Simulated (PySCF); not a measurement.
**Spinor energies of Mt⁷³⁺ (meitnerium, charge +73)**

Start: [Kr]. Calculated with PySCF 2.14 in an even-tempered Gaussian basis (15 s from 16 bohr⁻², ratio 2.8; 14 p from 20 bohr⁻², ratio 2.8; 9 d from 36 bohr⁻², ratio 2.8; 4 f from 87 bohr⁻², ratio 3): generalised Hartree-Fock with the X2C-1e Hamiltonian and a Gaussian nucleus; spin-orbit coupling (SO) screened by Boettger's factors.

```
spinor shell  electrons  ε, screened SO (eV)  weight of nominal j (screened SO)  rms radius, screened SO (bohr)
       1s1/2          2            -183387.4                              1.000                          0.0114
       2s1/2          2             -40919.0                              1.000                          0.0467
       2p1/2          2             -39868.3                              1.000                          0.0383
       2p3/2          4             -30585.2                              1.000                          0.0503
       3s1/2          2             -14373.8                              1.000                           0.120
       3p1/2          2             -13905.1                              1.000                           0.112
       3p3/2          4             -11571.8                              1.000                           0.134
       3d3/2          4             -10894.4                              1.000                           0.115
       3d5/2          6             -10474.1                              1.000                           0.120
       4s1/2          2              -6829.1                              1.000                           0.250
       4p1/2          2              -6622.6                              1.000                           0.241
       4p3/2          4              -5830.6                              1.000                           0.271
```

```
   quantity   screened SO
E (hartree)  -38917.03465
        M_J             0
       ⟨J²⟩         0.000
       ⟨L²⟩         0.500
       ⟨S²⟩         0.500
```

Breit and QED terms are absent; they matter most for the inner s and p1/2 levels.

Densities and radii are taken from the X2C orbitals without a picture-change correction, which distorts them close to the nucleus.
